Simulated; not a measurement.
Species: Hs I. Configuration: [Rn] 5f14 6d6 7s2.

Calculated with a radial shooting solver on a logarithmic mesh with Libxc functionals: scalar-relativistic Kohn-Sham, LDA (Slater exchange, Perdew-Wang correlation), spin-polarised, spherical densities, finite nucleus; open shells are filled with parallel spins first (spin-orbit coupling, left out, can overturn this in heavy ions); Fermi nuclear charge, rms radius 5.97 fm (estimated from 0.836 A^(1/3) + 0.57 fm); hard spherical wall at 7 bohr.

Energy parts (eV):
total: -1156624.21
kinetic: 1484792.96
electron-nucleus: -3041983.66
Hartree: 417347.03
exchange-correlation: -16780.55

Orbitals (lengths in bohr, moments of r in powers of bohr; r(max) is where P^2 peaks):
orbital  occ.  eigenvalue (eV)      <r>    r(max)
1s up       1        -173999.6  0.01052  0.005810
1s down     1        -173999.6  0.01052  0.005810
2s up       1        -34792.04  0.04411   0.03685
2s down     1        -34791.94  0.04411   0.03685
2p up       3        -26822.39  0.04360   0.03348
2p down     3        -26822.31  0.04359   0.03348
3s up       1        -9222.507   0.1147    0.1060
3s down     1        -9222.462   0.1147    0.1060
3p up       3        -7083.776   0.1232    0.1133
3p down     3        -7083.730   0.1232    0.1133
3d up       5        -5678.817   0.1133   0.09359
3d down     5        -5678.747   0.1133   0.09359
4s up       1        -2572.184   0.2451    0.2349
4s down     1        -2572.102   0.2451    0.2349
4p up       3        -1878.816   0.2722    0.2599
4p down     3        -1878.736   0.2722    0.2599
4d up       5        -1344.003   0.2809    0.2625
4d down     5        -1343.910   0.2809    0.2625
4f up       7        -831.7806   0.2680    0.2218
4f down     7        -831.6937   0.2680    0.2218
5s up       1        -637.6267   0.4871    0.4704
5s down     1        -637.4476   0.4871    0.4704
5p up       3        -408.7807   0.5600    0.5345
5p down     3        -408.6104   0.5600    0.5345
5d up       5        -217.6888   0.6370    0.5903
5d down     5        -217.4958   0.6367    0.5904
5f up       7         -42.7587   0.8038    0.6702
5f down     7         -42.3240   0.7998    0.6698
6s up       1        -104.9052    1.027    0.9532
6s down     1        -104.0428    1.023    0.9514
6p up       3         -47.6661    1.297     1.162
6p down     3         -46.1532    1.290     1.157
6d up       5          -5.8163    2.050     1.599
6d down     1          -3.9837    2.109     1.594
6f up       0           8.8684    4.314     4.490
6f down     0           9.3073    4.396     4.580
7s up       1          -8.2275    2.704     2.333
7s down     1          -6.7786    2.791     2.378
7p up       0          -0.4419    3.644     3.385
7p down     0           0.2864    3.740     3.525
7d up       0           6.7344    4.297     4.672
7d down     0           7.1914    4.293     4.738

The highest occupied level is 6d down at -3.984 eV. Summed over all electrons, <r^2> = 81.32 bohr^2, which gives a Langevin (diamagnetic) susceptibility term of -64.4 x 10^-6 cm^3/mol. Spin moment in Bohr magnetons: 4. The spin density at the nucleus is 0.03 e/bohr^3 (1s -0.81, 2s -5.35, 3s 1.57, 4s 2.10, 5s -0.14, 6s -95.76, 7s 98.41).

The calculation behind this needed 0.38 s (wall time) on one thread (processor not recorded).
